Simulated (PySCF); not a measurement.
# Nuclear repulsion and electron count by hand

System: H3Ge, charge +1, singlet, at a GFN2-xTB geometry (a state made from the parent by changing its charge). Level: B97M-V/def2-SVPD in PySCF. Sums are taken with unrounded values, so a last digit can differ.

Coordinates (Å):

```
atom         x         y         z
----  --------  --------  --------
Ge1    0.00000   0.00000   0.00000
H2    -0.88971  -1.24841   0.02428
H3    -0.63613   1.39499   0.00781
H4     1.52584  -0.14657  -0.03208
```

Q: Work out the nuclear repulsion energy and the numbers of alpha and beta electrons.

A: In atomic units each pair adds Z_i Z_j / r_ij, with r in bohr (1 bohr = 0.529177 Å).
| pair | r (Å) | r (bohr) | Z_i Z_j | term (Eh) |
|---|---|---|---|---|
| Ge1-H2 | 1.5332 | 2.8973 | 32 | 11.0446 |
| Ge1-H3 | 1.5332 | 2.8973 | 32 | 11.0446 |
| Ge1-H4 | 1.5332 | 2.8973 | 32 | 11.0446 |
| H2-H3 | 2.6556 | 5.0183 | 1 | 0.1993 |
| H2-H4 | 2.6556 | 5.0183 | 1 | 0.1993 |
| H3-H4 | 2.6556 | 5.0183 | 1 | 0.1993 |
The sum is 33.7317 Eh; PySCF gives 33.7317 Eh. The atomic numbers add up to 35, so at charge +1 there are 34 electrons; multiplicity 1 means 0 unpaired, so 17 alpha and 17 beta.
